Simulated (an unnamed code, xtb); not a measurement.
## C5H2FNO2: 7 structures ranked

7 gas-phase structures of C5H2FNO2, from a drawn sample of its isomers (lower ones may exist). Each was relaxed with GFN2-xTB:

A. `N#CC1=C(F)CC(=O)O1`, a singlet
B. `N#CC1=COC(F)=CO1`, a singlet
C. `N#CC1=COC=C(F)O1`, a singlet
D. `N#CC1=C(F)OC(=O)C1`, a singlet
E. `N#C[C@@H]1C=C(F)C(=O)O1`, a singlet
F. `N#CC1=CO/C(=C/F)O1`, a singlet
G. `N#Cc1c(F)coc1O`, a singlet

Q: Estimate their order in r2SCAN-D4/def2-SVP//GFN2-xTB energy at these geometries, lowest first.

A: Calculated order at r2SCAN-D4/def2-SVP//GFN2-xTB: D (0.000), A (0.446), E (0.558), G (0.650), C (2.020), B (2.072), F (2.098) eV. Less than 1 kcal/mol parts B and F, so the order within that pair means little.

Energies above the lowest of each column, in eV; the last columns are at r2SCAN-D4/def2-SVP geometries and were run for some of them only (a dash: not run or not comparable):

```tsv
structure	GFN2-xTB	HF/STO-3G	r2SCAN-D4/def2-SVP//GFN2-xTB	r2SCAN-D4/def2-SVP	CCSD(T)/def2-SVP + ΔMP2/def2-TZVPP
D	0.000	0.000	0.000	0.000	0.000
A	0.206	0.390	0.446	0.464	0.401
E	0.548	0.704	0.558	0.562	0.346
G	0.028	0.543	0.650	0.663	–
C	1.181	1.426	2.020	–	–
B	1.206	1.422	2.072	–	–
F	0.954	1.455	2.098	–	–
```

Every level run on D puts it lowest or level with the lowest. CCSD(T)/def2-SVP + ΔMP2/def2-TZVPP orders those it was run on as D (0.000), E (0.346), A (0.401) eV. Flexible structures stand in one conformer each, not always the lowest. Frequencies (GFN2-xTB) were run for A, D, E alone. ΔMP2 is the change of the MP2 energy from the smaller to the larger basis.

Over these structures GFN2-xTB departs from r2SCAN-D4/def2-SVP//GFN2-xTB by 0.384 eV on average once a common shift is removed. The r2SCAN-D4/def2-SVP//GFN2-xTB energy: about 1.8 s on a shared host (unnamed code, xtb 6.7.1).

Hardware for the timed runs behind this: 4 threads of Arm Neoverse V2. The machines were shared, and the unnamed code was a development build.
